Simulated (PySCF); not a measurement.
PySCF job for thiourea cation (CH4N2S), SMILES NC(N)=S (connectivity only; charge and spin as stated), charge +1, multiplicity 2, PBE0/def2-TZVPD. Geometry optimised at B3LYP-D3(BJ)/def2-SVP. A frequency run showed that this geometry is not a minimum. The multiplicity is an assumed one; other spin states were not compared. One conformer was computed; it need not be the lowest.

```python
import numpy as np
from pyscf import gto, scf, dft, lo
from pyscf.data import radii
from pyscf.prop.polarizability import uks as pol

mol = gto.M(
    atom='''
    N     0.00000000    1.15954595   -1.02650121
    C     0.00000000    0.00000000   -0.38257745
    N     0.00000000   -1.15954595   -1.02650121
    S     0.00000000    0.00000000    1.36291855
    H     0.00000000    1.20779800   -2.04328610
    H     0.00000000    2.04436244   -0.52682151
    H     0.00000000   -1.20779801   -2.04328610
    H     0.00000000   -2.04436245   -0.52682150
    ''',
    basis='def2-TZVPD',
    charge=1,
    spin=1,
    max_memory=1600,
    verbose=4,
)
mf = dft.UKS(mol, xc='pbe0').density_fit(auxbasis='def2-universal-jkfit')
mf.grids.level = 3
mf.conv_tol = 1e-10
mf.max_cycle = 100
mf.kernel()
fine, coarse = mf.grids, dft.Grids(mol).set(level=1).build(with_non0tab=True)
for _ in range(3):  # follow internal instabilities
    mf.grids = coarse
    mo, _, stable, _ = mf.stability(return_status=True, nroots=4)
    mf.grids = fine
    if stable:
        break
    mf.kernel(mf.make_rdm1(mo, mf.mo_occ))
mf.analyze()

dm = mf.make_rdm1()
dma, dmb = (dm[0], dm[1]) if dm.ndim == 3 else (dm / 2, dm / 2)
S, Zs, sl = mol.intor('int1e_ovlp'), mol.atom_charges(), mol.aoslice_by_atom()[:, 2:]
def atom_sum(d, blocks=sl):
    return np.array([d[p0:p1].sum() for p0, p1 in blocks])
pop = {'Mulliken': (atom_sum(np.diag(dma @ S)), atom_sum(np.diag(dmb @ S)))}
for name, c in (('lowdin', lo.orth_ao(mol, 'lowdin', pre_orth_ao=None)), ('meta_lowdin', lo.orth_ao(mol, 'meta_lowdin'))):
    c = S @ c
    pop[name] = (atom_sum(np.diag(c.T @ dma @ c)), atom_sum(np.diag(c.T @ dmb @ c)))

for name, (a, b) in pop.items():
    print(name, 'charges', (Zs - a - b).round(4), 'spin', (a - b).round(4))
PS, RS = (dma + dmb) @ S, (dma - dmb) @ S
mayer = np.array([[(PS[a:b, c:d] * PS[c:d, a:b].T + RS[a:b, c:d] * RS[c:d, a:b].T).sum() for c, d in sl] for a, b in sl])
c = S @ lo.orth_ao(mol, 'lowdin', pre_orth_ao=None)
wa, wb = c.T @ dma @ c, c.T @ dmb @ c
wiberg = np.array([[2 * (wa[a:b, e:f]**2 + wb[a:b, e:f]**2).sum() for e, f in sl] for a, b in sl])
for i in range(mol.natm):
    for j in range(i):
        if max(mayer[i, j], wiberg[i, j]) > 0.1:
            print(f'bond order {mol.atom_symbol(j)}{j + 1}-{mol.atom_symbol(i)}{i + 1}: Mayer {mayer[i, j]:.3f}, Wiberg (Lowdin) {wiberg[i, j]:.3f}')
# multipoles about the centre of nuclear charge
Zn = np.array([gto.charge(mol.atom_pure_symbol(i)) for i in range(mol.natm)])
O = Zn @ mol.atom_coords() / Zn.sum()
R = mol.atom_coords() - O
with mol.with_common_orig(O):
    r, rr = mol.intor('int1e_r'), mol.intor('int1e_rr').reshape(3, 3, mol.nao, mol.nao)
dip = (Zs @ R - np.einsum('xij,ij->x', r, dma + dmb)) * 2.541746473
q2 = np.einsum('a,ax,ay->xy', Zs, R, R) - np.einsum('xyij,ij->xy', rr, dma + dmb)
quad = (1.5 * q2 - 0.5 * np.trace(q2) * np.eye(3)) * 1.3450342
print('dipole / D', dip.round(4), 'traceless quadrupole (Buckingham) / D A', quad.round(4))
# charges fitted to the electrostatic potential on shells of 1.4 to 2.0 van der Waals radii
rv = radii.VDW[Zn]
leb = dft.LebedevGrid.MakeAngularGrid(50)[:, :3]
pts = np.vstack([p for s in (1.4, 1.6, 1.8, 2.0) for i in range(mol.natm) for p in [mol.atom_coord(i) + s * rv[i] * leb]
                 for p in [p[(np.linalg.norm(p[:, None] - mol.atom_coords(), axis=2) >= s * rv - 1e-6).all(1)]]])
A = 1 / np.linalg.norm(pts[:, None] - mol.atom_coords(), axis=2)
V = A @ Zs - np.hstack([np.einsum('gij,ij->g', mol.intor('int1e_grids', grids=p), dma + dmb) for p in np.array_split(pts, 40)])
n = mol.natm
esp = np.linalg.solve(np.block([[A.T @ A, np.ones((n, 1))], [np.ones((1, n)), np.zeros((1, 1))]]), np.r_[A.T @ V, mol.charge])[:n]
print('ESP charges', esp.round(4))
p = pol.Polarizability(mf)
p.max_cycle_cphf = 60
try:
    alpha = p.polarizability()
except RuntimeError as err:
    print('polarisability failed:', err)
```

Log of the run:

```
[...]
spin_pop of  3 S 4f-2      0.00001
spin_pop of  3 S 4f-1     -0.00000
spin_pop of  3 S 4f+0     -0.00019
spin_pop of  3 S 4f+1     -0.00013
spin_pop of  3 S 4f+2      0.00006
spin_pop of  3 S 4f+3      0.00019
spin_pop of  4 H 1s        0.00382
spin_pop of  4 H 2s        0.00004
spin_pop of  4 H 3s        0.00001
spin_pop of  4 H 2px      -0.00005
spin_pop of  4 H 2py      -0.00000
spin_pop of  4 H 2pz       0.00001
spin_pop of  4 H 3px      -0.00003
spin_pop of  4 H 3py       0.00000
spin_pop of  4 H 3pz       0.00001
spin_pop of  5 H 1s       -0.00070
spin_pop of  5 H 2s        0.00001
spin_pop of  5 H 3s        0.00002
spin_pop of  5 H 2px      -0.00002
spin_pop of  5 H 2py       0.00000
spin_pop of  5 H 2pz       0.00002
spin_pop of  5 H 3px      -0.00001
spin_pop of  5 H 3py       0.00000
spin_pop of  5 H 3pz       0.00003
spin_pop of  6 H 1s        0.00382
spin_pop of  6 H 2s        0.00004
spin_pop of  6 H 3s        0.00001
spin_pop of  6 H 2px      -0.00005
spin_pop of  6 H 2py      -0.00000
spin_pop of  6 H 2pz       0.00001
spin_pop of  6 H 3px      -0.00003
spin_pop of  6 H 3py       0.00000
spin_pop of  6 H 3pz       0.00001
spin_pop of  7 H 1s       -0.00070
spin_pop of  7 H 2s        0.00001
spin_pop of  7 H 3s        0.00002
spin_pop of  7 H 2px      -0.00002
spin_pop of  7 H 2py       0.00000
spin_pop of  7 H 2pz       0.00002
spin_pop of  7 H 3px      -0.00001
spin_pop of  7 H 3py       0.00000
spin_pop of  7 H 3pz       0.00003
 ** Mulliken Spin Density (per atom)  **
spin density of  0 N =      0.00782
spin density of  1 C =     -0.02379
spin density of  2 N =      0.00782
spin density of  3 S =      1.00183
spin density of  4 H =      0.00381
spin density of  5 H =     -0.00065
spin density of  6 H =      0.00381
spin density of  7 H =     -0.00065
 ** Mulliken pop alpha/beta on meta-lowdin orthogonal AOs **
 ** Mulliken pop       alpha | beta **
pop of  0 N 1s        0.99996 | 0.99996
pop of  0 N 2s        0.60931 | 0.60486
pop of  0 N 3s        0.00142 | 0.00140
pop of  0 N 4s        0.00069 | 0.00069
pop of  0 N 5s        0.00031 | 0.00028
pop of  0 N 6s        0.00016 | 0.00012
pop of  0 N 2px       0.81677 | 0.81957
pop of  0 N 2py       0.60152 | 0.59989
pop of  0 N 2pz       0.62918 | 0.62502
pop of  0 N 3px       0.00294 | 0.00304
pop of  0 N 3py       0.00161 | 0.00161
pop of  0 N 3pz       0.00141 | 0.00135
pop of  0 N 4px       0.00007 | 0.00007
pop of  0 N 4py       0.00036 | 0.00034
pop of  0 N 4pz       0.00049 | 0.00050
pop of  0 N 3dxy      0.00016 | 0.00016
pop of  0 N 3dyz      0.00093 | 0.00091
pop of  0 N 3dz^2     0.00088 | 0.00070
pop of  0 N 3dxz      0.00020 | 0.00021
pop of  0 N 3dx2-y2    0.00144 | 0.00141
pop of  0 N 4dxy      0.00013 | 0.00013
pop of  0 N 4dyz      0.00019 | 0.00019
pop of  0 N 4dz^2     0.00042 | 0.00041
pop of  0 N 4dxz      0.00015 | 0.00016
pop of  0 N 4dx2-y2    0.00031 | 0.00029
pop of  0 N 5dxy      0.00038 | 0.00038
pop of  0 N 5dyz      0.00023 | 0.00022
pop of  0 N 5dz^2     0.00039 | 0.00040
pop of  0 N 5dxz      0.00012 | 0.00013
pop of  0 N 5dx2-y2    0.00024 | 0.00022
pop of  0 N 4f-3      0.00026 | 0.00025
pop of  0 N 4f-2      0.00002 | 0.00002
pop of  0 N 4f-1      0.00002 | 0.00002
pop of  0 N 4f+0      0.00045 | 0.00044
pop of  0 N 4f+1      0.00008 | 0.00008
pop of  0 N 4f+2      0.00036 | 0.00035
pop of  0 N 4f+3      0.00019 | 0.00019
pop of  1 C 1s        0.99996 | 0.99996
pop of  1 C 2s        0.47173 | 0.47727
pop of  1 C 3s        0.00232 | 0.00229
pop of  1 C 4s        0.00097 | 0.00092
pop of  1 C 5s        0.00034 | 0.00034
pop of  1 C 6s        0.00032 | 0.00029
pop of  1 C 2px       0.43025 | 0.43764
pop of  1 C 2py       0.45651 | 0.45698
pop of  1 C 2pz       0.49395 | 0.50623
pop of  1 C 3px       0.00057 | 0.00050
pop of  1 C 3py       0.00257 | 0.00248
pop of  1 C 3pz       0.00224 | 0.00222
pop of  1 C 4px       0.00041 | 0.00040
pop of  1 C 4py       0.00112 | 0.00078
pop of  1 C 4pz       0.00090 | 0.00079
pop of  1 C 3dxy      0.00376 | 0.00371
pop of  1 C 3dyz      0.00130 | 0.00063
pop of  1 C 3dz^2     0.00167 | 0.00168
pop of  1 C 3dxz      0.00237 | 0.00263
pop of  1 C 3dx2-y2    0.00108 | 0.00106
pop of  1 C 4dxy      0.00017 | 0.00016
pop of  1 C 4dyz      0.00044 | 0.00036
pop of  1 C 4dz^2     0.00048 | 0.00048
pop of  1 C 4dxz      0.00004 | 0.00006
pop of  1 C 4dx2-y2    0.00022 | 0.00018
pop of  1 C 5dxy      0.00042 | 0.00041
pop of  1 C 5dyz      0.00084 | 0.00046
pop of  1 C 5dz^2     0.00025 | 0.00025
pop of  1 C 5dxz      0.00016 | 0.00011
pop of  1 C 5dx2-y2    0.00023 | 0.00024
pop of  1 C 4f-3      0.00037 | 0.00036
pop of  1 C 4f-2      0.00002 | 0.00002
pop of  1 C 4f-1      0.00013 | 0.00004
pop of  1 C 4f+0      0.00075 | 0.00074
pop of  1 C 4f+1      0.00021 | 0.00021
pop of  1 C 4f+2      0.00038 | 0.00035
pop of  1 C 4f+3      0.00024 | 0.00023
pop of  2 N 1s        0.99996 | 0.99996
pop of  2 N 2s        0.60931 | 0.60486
pop of  2 N 3s        0.00142 | 0.00140
pop of  2 N 4s        0.00069 | 0.00069
pop of  2 N 5s        0.00031 | 0.00028
pop of  2 N 6s        0.00016 | 0.00012
pop of  2 N 2px       0.81677 | 0.81957
pop of  2 N 2py       0.60152 | 0.59989
pop of  2 N 2pz       0.62918 | 0.62502
pop of  2 N 3px       0.00294 | 0.00304
pop of  2 N 3py       0.00161 | 0.00161
pop of  2 N 3pz       0.00141 | 0.00135
pop of  2 N 4px       0.00007 | 0.00007
pop of  2 N 4py       0.00036 | 0.00034
pop of  2 N 4pz       0.00049 | 0.00050
pop of  2 N 3dxy      0.00016 | 0.00016
pop of  2 N 3dyz      0.00093 | 0.00091
pop of  2 N 3dz^2     0.00088 | 0.00070
pop of  2 N 3dxz      0.00020 | 0.00021
pop of  2 N 3dx2-y2    0.00144 | 0.00141
pop of  2 N 4dxy      0.00013 | 0.00013
pop of  2 N 4dyz      0.00019 | 0.00019
pop of  2 N 4dz^2     0.00042 | 0.00041
pop of  2 N 4dxz      0.00015 | 0.00016
pop of  2 N 4dx2-y2    0.00031 | 0.00029
pop of  2 N 5dxy      0.00038 | 0.00038
pop of  2 N 5dyz      0.00023 | 0.00022
pop of  2 N 5dz^2     0.00039 | 0.00040
pop of  2 N 5dxz      0.00012 | 0.00013
pop of  2 N 5dx2-y2    0.00024 | 0.00022
pop of  2 N 4f-3      0.00026 | 0.00025
pop of  2 N 4f-2      0.00002 | 0.00002
pop of  2 N 4f-1      0.00002 | 0.00002
pop of  2 N 4f+0      0.00045 | 0.00044
pop of  2 N 4f+1      0.00008 | 0.00008
pop of  2 N 4f+2      0.00036 | 0.00035
pop of  2 N 4f+3      0.00019 | 0.00019
pop of  3 S 1s        0.99999 | 0.99999
pop of  3 S 2s        0.99988 | 0.99988
pop of  3 S 3s        0.93028 | 0.91594
pop of  3 S 4s        0.00148 | 0.00161
pop of  3 S 5s        0.00041 | 0.00037
pop of  3 S 6s        0.00026 | 0.00026
pop of  3 S 2px       0.99997 | 0.99997
pop of  3 S 2py       0.99997 | 0.99986
pop of  3 S 2pz       0.99994 | 0.99994
pop of  3 S 3px       0.90824 | 0.89559
pop of  3 S 3py       0.97478 | 0.00876
pop of  3 S 3pz       0.51903 | 0.51828
pop of  3 S 4px       0.00157 | 0.00123
pop of  3 S 4py       0.00228 | 0.00083
pop of  3 S 4pz       0.00395 | 0.00357
pop of  3 S 5px       0.00020 | 0.00018
pop of  3 S 5py       0.00027 | 0.00018
pop of  3 S 5pz       0.00079 | 0.00079
pop of  3 S 6px       0.00008 | 0.00011
pop of  3 S 6py       0.00007 | 0.00006
pop of  3 S 6pz       0.00009 | 0.00009
pop of  3 S 7px       0.00001 | 0.00001
pop of  3 S 7py       0.00002 | 0.00002
pop of  3 S 7pz       0.00004 | 0.00004
pop of  3 S 3dxy      0.00040 | 0.00030
pop of  3 S 3dyz      0.00245 | 0.00010
pop of  3 S 3dz^2     0.00753 | 0.00613
pop of  3 S 3dxz      0.00313 | 0.00278
pop of  3 S 3dx2-y2    0.00140 | 0.00032
pop of  3 S 4dxy      0.00017 | 0.00016
pop of  3 S 4dyz      0.00079 | 0.00047
pop of  3 S 4dz^2     0.00007 | 0.00010
pop of  3 S 4dxz      0.00014 | 0.00013
pop of  3 S 4dx2-y2    0.00003 | 0.00005
pop of  3 S 5dxy      0.00007 | 0.00007
pop of  3 S 5dyz      0.00018 | 0.00013
pop of  3 S 5dz^2     0.00045 | 0.00043
pop of  3 S 5dxz      0.00003 | 0.00004
pop of  3 S 5dx2-y2    0.00007 | 0.00008
pop of  3 S 4f-3      0.00024 | 0.00000
pop of  3 S 4f-2      0.00007 | 0.00006
pop of  3 S 4f-1      0.00002 | 0.00002
pop of  3 S 4f+0      0.00015 | 0.00034
pop of  3 S 4f+1      0.00013 | 0.00026
pop of  3 S 4f+2      0.00007 | 0.00001
pop of  3 S 4f+3      0.00020 | 0.00001
pop of  4 H 1s        0.34742 | 0.34361
pop of  4 H 2s        0.00285 | 0.00281
pop of  4 H 3s        0.00225 | 0.00224
pop of  4 H 2px       0.00091 | 0.00096
pop of  4 H 2py       0.00027 | 0.00028
pop of  4 H 2pz       0.00064 | 0.00064
pop of  4 H 3px       0.00020 | 0.00022
pop of  4 H 3py       0.00054 | 0.00054
pop of  4 H 3pz       0.00026 | 0.00026
pop of  5 H 1s        0.34205 | 0.34275
pop of  5 H 2s        0.00297 | 0.00296
pop of  5 H 3s        0.00234 | 0.00232
pop of  5 H 2px       0.00093 | 0.00095
pop of  5 H 2py       0.00076 | 0.00076
pop of  5 H 2pz       0.00022 | 0.00020
pop of  5 H 3px       0.00024 | 0.00025
pop of  5 H 3py       0.00030 | 0.00030
pop of  5 H 3pz       0.00056 | 0.00053
pop of  6 H 1s        0.34742 | 0.34361
pop of  6 H 2s        0.00285 | 0.00281
pop of  6 H 3s        0.00225 | 0.00224
pop of  6 H 2px       0.00091 | 0.00096
pop of  6 H 2py       0.00027 | 0.00028
pop of  6 H 2pz       0.00064 | 0.00064
pop of  6 H 3px       0.00020 | 0.00022
pop of  6 H 3py       0.00054 | 0.00054
pop of  6 H 3pz       0.00026 | 0.00026
pop of  7 H 1s        0.34205 | 0.34275
pop of  7 H 2s        0.00297 | 0.00296
pop of  7 H 3s        0.00234 | 0.00232
pop of  7 H 2px       0.00093 | 0.00095
pop of  7 H 2py       0.00076 | 0.00076
pop of  7 H 2pz       0.00022 | 0.00020
pop of  7 H 3px       0.00024 | 0.00025
pop of  7 H 3py       0.00030 | 0.00030
pop of  7 H 3pz       0.00056 | 0.00053
In total            20.00000 | 19.00000
 [note: PySCF takes these on meta-Lowdin orbitals]
 ** Mulliken atomic charges   ( Nelec_alpha | Nelec_beta ) **
charge of  0N =     -0.33970  (     3.67376      3.66594 )
charge of  1C =      0.21685  (     2.87968      2.90347 )
charge of  2N =     -0.33970  (     3.67376      3.66594 )
charge of  3S =      0.27908  (     8.36138      7.35955 )
charge of  4H =      0.29311  (     0.35535      0.35154 )
charge of  5H =      0.29863  (     0.35036      0.35101 )
charge of  6H =      0.29311  (     0.35535      0.35154 )
charge of  7H =      0.29863  (     0.35036      0.35101 )

WARN: System has nonzero charge 1; the dipole moment is origin-dependent.
Location of origin: [0. 0. 0.]

Dipole moment(X, Y, Z, Debye):  0.00000, -0.00000, -3.20343
Mulliken charges [-0.2554  0.8072 -0.2554 -0.0776  0.2044  0.1861  0.2044  0.1861] spin [ 0.0264 -0.1997  0.0264  1.1324 -0.0012  0.0085 -0.0012  0.0085]
lowdin charges [ 0.1487 -0.8067  0.1487  0.9358  0.1501  0.1366  0.1501  0.1366] spin [0.0212 0.0841 0.0212 0.8533 0.0033 0.0068 0.0033 0.0068]
meta_lowdin charges [-0.3397  0.2168 -0.3397  0.2791  0.2931  0.2986  0.2931  0.2986] spin [ 7.8000e-03 -2.3800e-02  7.8000e-03  1.0018e+00  3.8000e-03 -6.0000e-04
  3.8000e-03 -6.0000e-04]
bond order N1-C2: Mayer 1.315, Wiberg (Lowdin) 1.916
bond order N1-N3: Mayer 0.091, Wiberg (Lowdin) 0.395
bond order C2-N3: Mayer 1.315, Wiberg (Lowdin) 1.916
bond order N1-S4: Mayer 0.137, Wiberg (Lowdin) 0.343
bond order C2-S4: Mayer 0.705, Wiberg (Lowdin) 2.039
bond order N3-S4: Mayer 0.137, Wiberg (Lowdin) 0.343
bond order N1-H5: Mayer 0.980, Wiberg (Lowdin) 0.909
bond order C2-H5: Mayer -0.015, Wiberg (Lowdin) 0.184
bond order N1-H6: Mayer 0.984, Wiberg (Lowdin) 0.916
bond order C2-H6: Mayer -0.025, Wiberg (Lowdin) 0.193
bond order C2-H7: Mayer -0.015, Wiberg (Lowdin) 0.184
bond order N3-H7: Mayer 0.980, Wiberg (Lowdin) 0.909
bond order C2-H8: Mayer -0.025, Wiberg (Lowdin) 0.193
bond order N3-H8: Mayer 0.984, Wiberg (Lowdin) 0.916
dipole / D [ 0.     -0.     -3.2034] traceless quadrupole (Buckingham) / D A [[-16.4576  -0.       0.    ]
 [ -0.       8.0186   0.    ]
 [  0.       0.       8.439 ]]
ESP charges [-0.673   0.3194 -0.673   0.2507  0.4498  0.4381  0.4498  0.4381]
Isotropic polarizability 44.1667608243
Polarizability anisotropy 21.7045521123
```

The run converged.
